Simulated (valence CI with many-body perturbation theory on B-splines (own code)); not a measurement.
Level structure of Rg45+

Computed by valence CI with perturbative core correlation (CI+MBPT): six valence electrons over a frozen Dirac-Fock core [Kr] 4d10 4f14, a basis of 9 s, 9 p, 8 d, 6 f, 3 g, 1 h functions for each j, with the one-electron correlation potential Σ1 (screened to all orders), the two-electron term Σ2, the three-electron term Σ3, Breit, model QED; selected single and double excitations, second order for the rest, scaled by the run's own slope (own B-spline code, finite nucleus).

No measured spectrum was set against this ion. As an estimate, large intervals hold to a few tenths of a per cent, small ones and those within an open d or f shell to about a per cent. The list stops below the first excitations out of the core. The start configuration was taken from a lighter ion of the sequence.

Levels 1 to 14 of 14, with energies above the lowest level, (5s^2 5p1/2^2 5p3/2^2) J=2. "Leading %" is the weight of the configuration and term that name the level; weights of strongly mixed levels are sums over their largest components and can fall short, and the name can then belong to a minority configuration. In the jj column 3d3/2^4 stands for four electrons in 3d with j = 3/2.

```tsv
No.	Configuration	Term	J	E (cm⁻¹)	Leading %	Leading jj	Second component
1	5s²5p⁴	³P	2	0	67	5s^2 5p1/2^2 5p3/2^2 (100 %)	32 % 5s²5p⁴ ¹D
2	5s²5p⁴	¹S	0	62128	65	5s^2 5p1/2^2 5p3/2^2 (100 %)	34 % 5s²5p⁴ ³P
3	5s²5p³5d	³D°	2	1328700	32	5s^2 5p1/2^2 5p3/2 5d3/2 (99 %)	20 % 5s²5p³5d ³F°
4	5s²5p³5d	³P°	0	1347100	64	5s^2 5p1/2^2 5p3/2 5d3/2 (100 %)	24 % 5s²5p³5d ⁵D°
5	5s²5p³5d	³D°	1	1355200	34	5s^2 5p1/2^2 5p3/2 5d3/2 (99 %)	28 % 5s²5p³5d ³P°
6	5s²5p³5d	³F°	3	1357200	28	5s^2 5p1/2^2 5p3/2 5d3/2 (98 %)	21 % 5s²5p³5d ³G°
7	5s²5p³5d	³F°	4	1673100	51	5s^2 5p1/2^2 5p3/2 5d5/2 (100 %)	24 % 5s²5p³5d ⁵D°
8	5s²5p³5d	³D°	2	1705600	34	5s^2 5p1/2^2 5p3/2 5d5/2 (99 %)	22 % 5s²5p³5d ³P°
9	5s²5p³5d	³D°	3	1774700	46	5s^2 5p1/2^2 5p3/2 5d5/2 (98 %)	16 % 5s²5p³5d ¹F°
10	5s²5p³5d	³D°	1	1800500	33	5s^2 5p1/2^2 5p3/2 5d5/2 (99 %)	28 % 5s²5p³5d ³P°
11	5s²5p⁴	³P	1	1996800	99	5s^2 5p1/2 5p3/2^3 (99 %)	
12	5s²5p⁴	¹D	2	2024600	67	5s^2 5p1/2 5p3/2^3 (99 %)	32 % 5s²5p⁴ ³P
13	5s²5p²5d²	³F	2	2679300	40	5s^2 5p1/2^2 5d3/2^2 (99 %)	22 % 5s²5p²5d² ⁵G
14	5s²5p²5d²	³P	0	2740700	59	5s^2 5p1/2^2 5d3/2^2 (99 %)	26 % 5s²5p²5d² ⁵D
```

The ionisation energy to 5s²5p³ ²P°3/2 of the next ion comes out as 1867.1 eV. All 14 levels together are meant to be complete up to 2892700 cm⁻¹.

Cost: the run behind this took 7.7 min on one thread of Intel Xeon at 2.3 GHz. The host was shared, so the time is rough.
